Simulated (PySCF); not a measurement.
Identify the unknown among the candidates.

All candidates are C8H11FO.

| technique | computed result |
| --- | --- |
| 1H NMR | chemical shifts (computed TMS as zero) by class: 6.41 (1 H), 5.75 (1 H), 5.46 (1 H), 3.66 (1 H), 3.56 (3 H), 3.39 (1 H), 2.05 (3 H) ppm [GIAO PBE0/pcSseg-1] |
| 13C NMR | chemical shifts (computed TMS as zero) by class: 146.6 (1 C), 117.8 (1 C), 93.4 (1 C), 91.4 (1 C), 84.1 (1 C), 83.8 (1 C), 61.5 (1 C), 4.8 (1 C) ppm [GIAO PBE0/pcSseg-1] |
| Rotational structure | rotational constants A, B, C: 1.273, 0.991, 0.682 GHz [GFN2-xTB] |
| NMR, other nuclei | isotropic shieldings of nuclei other than C and H, by class: 315 (1 O), 361 (1 F) ppm [GIAO PBE0/pcSseg-1] |
| Dipole | 2.00 D [PBE0/pcSseg-1] |

Electronic properties: PySCF, gas phase, density fitting. Levels stand in brackets. Isolated species at its GFN2-xTB geometry (one conformer only). Each NMR value is the plain mean over a class of atoms that symmetry, rotation or inversion makes alike.

Problem. Which candidate is it?
A. `C=C[C@@](F)(C#CC)COC`
B. `C=C[C@@H]1[C@@H](C(=O)F)C[C@@H]1C`
C. `C=C[C@@H]1CC[C@@H](C(=O)F)C1`
D. `COCC1=CC=C[C@]1(C)F`
E. `C=C[C@@H](F)[C@H]1C[C@@H]1CC=O`

Solution. A. It is `C=C[C@@](F)(C#CC)COC`. Numbering: `[CH2:1]=[CH:2][C@@:3]([F:4])([C:5]#[C:6][CH3:7])[CH2:8][O:9][CH3:10]`. Its formula, C8H11FO, gives 3 degrees of unsaturation: 0 rings and 3 π bonds in the structure found. 8 carbons fall into 8 classes; from least to most shielded: alkene CH carbon [C2] (146.6 ppm), terminal =CH2 carbon [C1] (117.8 ppm), alkyne carbon [C6] (93.4 ppm), sp3 C–F carbon [C3] (91.4 ppm), sp3 carbon bound to oxygen [C8] (84.1 ppm), alkyne carbon [C5] (83.8 ppm), methoxy carbon [C10] (61.5 ppm), propargylic carbon [C7] (4.8 ppm). Hydrogen classes from least to most shielded: 1 H on an alkene CH carbon, C2 (6.41 ppm), 1 H on a terminal =CH2 carbon, C1 (5.75 ppm), 1 H on a terminal =CH2 carbon, C1 (5.46 ppm), 1 H on an sp3 carbon bound to oxygen, C8 (3.66 ppm), 3 H on a methoxy carbon, C10 (3.56 ppm, a mean of values up to 0.6 ppm apart in this geometry), 1 H on an sp3 carbon bound to oxygen, C8 (3.39 ppm), 3 H on a propargylic carbon, C7 (2.05 ppm). The other shieldings belong to: 315 ppm, ether oxygen [O9]; 361 ppm, alkyl fluorine [F4]. The optimised geometry has point group C1 and is an asymmetric top.

The others, at the same levels:
- `C=C[C@@H]1[C@@H](C(=O)F)C[C@@H]1C` fails: its computed 13C shifts are 176.0 (1 C), 146.5 (1 C), 125.8 (1 C), 50.8 (1 C), 40.0 (1 C), 31.9 (1 C), 26.9 (1 C), 19.3 (1 C) ppm, 1H shifts are 6.29 (1 H), 5.45 (1 H), 5.45 (1 H), 2.96 (1 H), 2.89 (1 H), 2.77 (1 H), 2.39 (1 H), 1.48 (1 H), 1.16 (3 H) ppm and rotational constant A is 1.756 GHz (against 1.273 GHz).
- `C=C[C@@H](F)[C@H]1C[C@@H]1CC=O` fails: its computed 13C shifts are 205.1 (1 C), 145.4 (1 C), 119.1 (1 C), 101.5 (1 C), 54.2 (1 C), 25.2 (1 C), 14.9 (1 C), 11.6 (1 C) ppm, 1H shifts are 10.16 (1 H), 6.19 (1 H), 5.86 (1 H), 5.56 (1 H), 4.35 (1 H), 3.18 (1 H), 1.67 (1 H), 1.21 (1 H), 0.62 (1 H), 0.60 (1 H), 0.18 (1 H) ppm and rotational constant A is 3.827 GHz (against 1.273 GHz).
- `COCC1=CC=C[C@]1(C)F` fails: its computed 13C shifts are 159.9 (1 C), 148.3 (1 C), 139.3 (1 C), 130.8 (1 C), 104.9 (1 C), 71.8 (1 C), 58.9 (1 C), 23.7 (1 C) ppm, 1H shifts are 6.54 (1 H), 6.45 (1 H), 6.15 (1 H), 4.80 (1 H), 4.24 (1 H), 3.54 (3 H), 1.41 (3 H) ppm and rotational constant A is 2.158 GHz (against 1.273 GHz).
- `C=C[C@@H]1CC[C@@H](C(=O)F)C1` fails: its computed 13C shifts are 175.8 (1 C), 151.7 (1 C), 121.2 (1 C), 47.9 (1 C), 47.4 (1 C), 42.4 (1 C), 32.8 (1 C), 30.3 (1 C) ppm, 1H shifts are 5.88 (1 H), 5.38 (1 H), 5.23 (1 H), 3.02 (1 H), 2.55 (1 H), 2.36 (1 H), 2.33 (1 H), 2.23 (1 H), 1.73 (1 H), 1.68 (1 H), 1.47 (1 H) ppm and rotational constant A is 2.325 GHz (against 1.273 GHz).

Each candidate is one conformer, not necessarily the lowest. The conformers computed, where there is a choice (atom-mapped SMILES and torsion angles):
- `[CH2:1]=[CH:2][C@@:3]([F:4])([C:5]#[C:6][CH3:7])[CH2:8][O:9][CH3:10]`: C1–C2–C3–F4 -4°, C2–C3–C8–O9 -57°, C3–C8–O9–C10 -179°
- `[CH2:1]=[CH:2][C@@H:3]1[C@@H:4]([C:5](=[O:6])[F:7])[CH2:8][C@@H:9]1[CH3:10]`: C1–C2–C3–C4 -133°, C3–C4–C5–O6 87°
- `[CH2:1]=[CH:2][C@@H:3]([F:4])[C@H:5]1[CH2:6][C@@H:7]1[CH2:8][CH:9]=[O:10]`: C1–C2–C3–F4 -4°, C2–C3–C5–C6 85°, C6–C7–C8–C9 90°, C7–C8–C9–O10 1°
- `[CH3:1][O:2][CH2:3][C:4]1=[CH:5][CH:6]=[CH:7][C@:8]1([CH3:9])[F:10]`: C1–O2–C3–C4 76°, O2–C3–C4–C5 14°

The conformers of `C=C[C@@H]1CC[C@@H](C(=O)F)C1` aren't listed.

Time and hardware: 5 timed runs behind this (PBE0/pcSseg-1 NMR shielding; inputs of 21 atoms) needed 36 to 91 s of wall time each (median 42 s), on one thread of various AMD EPYC and Arm Neoverse processors (where recorded). Some hosts were shared with other jobs.
